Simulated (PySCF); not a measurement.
Isomers of C5H6F3NO, one GFN2-xTB conformer each. Single-point energies are computed at PBE0/pcSseg-1 (PySCF, gas phase, no added dispersion term), electronic only.

Question: Rank them by PBE0/pcSseg-1 energy, lowest first (kcal/mol).
A. `[CH3:1][NH:2][C:3](=[O:4])/[CH:5]=[CH:6]\[C:7]([F:8])([F:9])[F:10]` with C1–N2–C3–O4 -3°, N2–C3–C5–C6 -59°
B. `[H]/[N:1]=[C:2]1\[CH2:3][CH2:4][C@@H:5]1[O:6][C:7]([F:8])([F:9])[F:10]` with C4–C5–O6–C7 -168°
C. `[F:1][C:2]([F:3])([F:4])[O:5][C@H:6]1[CH:7]=[N:8][CH2:9][CH2:10]1` with C2–O5–C6–C7 161°, O5–C6–C7–N8 128°, C7–N8–C9–C10 -7°, N8–C9–C10–C6 11°, O5–C6–C10–C9 -128°
D. `[H]/[N:3]=[C:2](\[CH3:1])[CH2:4][C:5](=[O:6])[C:7]([F:8])([F:9])[F:10]` with C1–C2–C4–C5 -75°, C2–C4–C5–O6 103°

Answer: A (0.0), C (5.6), D (12.3), B (22.9).

As drawn, the lowest has a C=O bond, a C(=O)–N unit and a C=C bond outside aromatic rings, which the highest lacks; the highest has a four-membered ring and a C=N bond, which the lowest lacks. GFN2-xTB itself gives, in the same order: 15.6, 0.0, 31.9, 18.4. GFN2-xTB puts FC(F)(F)O[C@H]1C=NCC1 lowest instead; measured from each level's own lowest isomer, the values differ by up to 19.6 kcal/mol ([H]/N=C(\C)CC(=O)C(F)(F)F: 31.9 against 12.3).

Q: Which frontier levels, dipoles and rotational constants go with these structures?

A: 
```
                     SMILES  HOMO (eV, PBE0/pcSseg-1)  LUMO (eV)  dipole (D)       A, B, C (MHz)
       CNC(=O)/C=C\C(F)(F)F                     -7.67      -1.49        2.98  2334, 906.1, 784.9
      FC(F)(F)O[C@H]1C=NCC1                     -7.96      -0.63        1.93  3236, 782.3, 724.5
  [H]/N=C(\C)CC(=O)C(F)(F)F                     -7.81      -1.93        3.29   2070, 1042, 880.2
[H]/N=C1\CC[C@@H]1OC(F)(F)F                     -7.60      -0.89        4.69  2567, 965.7, 826.9
```

Timing: 4 timed runs behind this (PBE0/pcSseg-1 NMR shielding; inputs of 16 atoms) took 35 to 50 s of wall time each, on one thread of various Arm Neoverse and Intel Xeon processors. The hosts were shared with other jobs, which can slow a run.
